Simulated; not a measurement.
Born–Oppenheimer molecular dynamics of C$_{4}$H$_{13}$Al (18 atoms, charge 0, multiplicity 1). It starts at the highest image of a converged band. Of that band: A structure lower than the first end lies on the path between it and the top, so the climb from that side starts below the end, which may itself be a saddle point or a shallow side well. A vibrational analysis at the climbing image gives one clearly imaginary mode, 1013i cm⁻¹: a first-order saddle point.

These are results of RKS LDA/6-31G*, not measurements.

```yaml
ensemble: NVE (velocity Verlet)
time_step: 0.5 fs
steps_asked: 200
starting_velocities_drawn_for: 300 K
seed: 6060
```

First frame:

```xyz
18
Properties=species:S:1:pos:R:3
Al 0.038 -0.384 0.068
C 0.175 -0.159 2.181
H -0.521 -0.599 2.923
H 1.201 -0.390 2.527
C -0.043 1.356 2.153
H 0.118 1.815 3.150
H 0.656 1.865 1.457
H -1.070 1.619 1.836
C 1.825 -0.123 -0.657
H 1.883 -0.387 -1.729
H 2.147 0.931 -0.563
H 2.563 -0.746 -0.119
C -1.710 0.200 -0.555
H -2.503 -0.129 0.142
H -1.768 1.303 -0.625
H -1.959 -0.202 -1.554
H -0.134 -2.096 0.542
H -0.056 -1.428 1.366
```

Problem. What does the run give?

Solution. The run went to its last step.

* steps done: 200
* time covered: 100 fs
* mean temperature over the second half: 355 K
* spread of the potential energy over the second half: 4.1 meV per atom
* mean potential energy of the second half above the start: -6.2 meV per atom

The conserved energy stayed within 0.13 meV per atom of its start (net change 0.09 meV per atom), so the integration is sound. A run of 0.1 ps of so small a system gives no equilibrium averages. The orbitals stay closed-shell, which can raise the energy where a bond breaks towards radicals; this wasn't checked here.

Problem. What happens to the structure?

Solution. Between its relaxed ends the band would form Al1–H17, C2–H18 and break Al1–C2, H17–H18. These pairs go: Al1–H17 1.78 → 4.31 Å, C2–H18 1.53 → 6.02 Å, Al1–C2 2.13 → 1.91 Å, H17–H18 1.06 → 0.75 Å. In the last frame they stand as before the step (other bonds may differ from the relaxed reactants and products). Also parted: Al1–H18 1.67 → 5.05 Å. It ends as C4H11Al + H2. Pairs count as bonded within 1.25 times the sum of covalent radii (0.12 Å more for H–H). Another seed would give other details.

Problem. How do temperature and energy run in time?

Solution. 
```tsv
time (fs)	T (K)	potential energy less start (eV)	conserved less start (meV/atom)
0	300	0.000	0.00
8	127	0.360	0.13
16	191	0.227	0.05
24	332	-0.065	0.09
32	416	-0.238	0.07
40	337	-0.076	0.07
48	347	-0.097	0.09
56	408	-0.222	0.06
64	372	-0.147	0.10
72	377	-0.159	0.06
80	331	-0.063	0.07
88	280	0.043	0.09
96	361	-0.125	0.07
```

Time of the run: 12 min on 2 threads of Intel(R) Xeon(R) Processor @ 2.50GHz (Skylake/Cascade Lake), with other jobs on the host, peak memory 0.17 GiB.
